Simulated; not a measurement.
C₂H₇FOSi, SMILES `C[SiH](O)CF`, relaxed with RKS PBE-D4/def2-SVP from a rough embedded geometry. The force threshold is 0.03 eV/Å; the program also tests the step.

The species carries charge 0 and has multiplicity 1.

Start:

```xyz
12

C     1.510    0.373   -0.149
Si   -0.284    0.541   -0.193
O    -0.806    1.399    1.107
C    -1.148   -1.081   -0.258
F    -0.881   -1.828    0.835
H     2.078    1.307   -0.105
H     1.864   -0.213    0.755
H     1.909   -0.185   -0.993
H    -0.593    1.365   -1.404
H    -0.738    1.010    1.979
H    -0.716   -1.691   -1.167
H    -2.196   -0.996   -0.407
```

Q: How much energy does the relaxation release, and in how many steps? (Estimate.)

A: the program gave: 0.40 eV, in 5 steps, 1 of them rejected.

Q: Which bonds change most? (Best estimate.)

A: Computed: C1–Si2 from 1.802 to 1.881 Å; Si2–C4 from 1.839 to 1.910 Å; C4–H11 from 1.177 to 1.115 Å; C4–F5 from 1.350 to 1.409 Å.

Q: Give the relaxed structure. (Best estimate.)

A: the program gave:
```xyz
12

C     1.579    0.333   -0.122
Si   -0.279    0.605   -0.228
O    -0.878    1.481    1.081
C    -1.114   -1.112   -0.293
F    -0.739   -1.809    0.872
H     2.123    1.285    0.037
H     1.818   -0.355    0.716
H     1.960   -0.131   -1.056
H    -0.666    1.404   -1.440
H    -0.778    1.041    1.943
H    -0.800   -1.704   -1.185
H    -2.226   -1.038   -0.324
```
